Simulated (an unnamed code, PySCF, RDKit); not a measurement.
Noncovalent pair: HF (SMILES F) (first 2 atoms) with CH6Si (SMILES C[SiH3]); geometry from B3LYP-D3(BJ)/def2-TZVP, rigid monomers moved along the line of their centres of mass till H2···H8 is 2.29 Å.
(charge 0, multiplicity 1):
```xyz
10

F      0.46225     0.63421    -0.36073
H      0.76977     0.16003     0.38074
C     -1.33240     0.35940     3.29524
Si     0.16536    -0.69847     3.65858
H     -1.03581     1.36859     3.00594
H     -1.97278     0.42999     4.17628
H     -1.91932    -0.06346     2.47863
H      1.03922    -0.79147     2.44840
H     -0.20923    -2.08614     4.01283
H      1.00134    -0.12358     4.73656
```

Counterpoise-corrected where a basis set is named; no monomer relaxation. Rows marked so take none. RDKit's UFF carries no charges.

Cores are frozen in the correlated methods. CBS(a, b) extrapolates the correlation energy as X⁻³ and adds the Hartree–Fock energy of set b. Rows in 6-31G*, STO-3G carry no dispersion term and start afresh at each structure (6-31G* with six Cartesian d functions).

Programs: the unnamed code with Gaussian orbitals; PySCF for 6-31G* rows, STO-3G rows, the dispersion terms; RDKit for the force fields.

```csv
level,interaction energy (kcal/mol)
UFF,-0.18
HF/STO-3G (no counterpoise),-0.17
HF/6-31G* (no counterpoise),-1.34
B3LYP/6-31G* (no counterpoise),-1.79
PBE0-D3(BJ)/def2-TZVPPD,-2.01
"MP2/CBS(aug-cc-pV(D+d)Z, aug-cc-pV(T+d)Z)",-1.68
SCS-MP2/aug-cc-pV(T+d)Z,___
CCSD(T)/aug-cc-pV(D+d)Z,___
"MP2/CBS(aug-cc-pV(D+d)Z, aug-cc-pV(T+d)Z) + ΔCCSD(T)/aug-cc-pV(D+d)Z",-1.72
```

Task: Complete the blanks.

Result: 
- SCS-MP2/aug-cc-pV(T+d)Z, interaction energy (kcal/mol): -1.48
- CCSD(T)/aug-cc-pV(D+d)Z, interaction energy (kcal/mol): -1.57
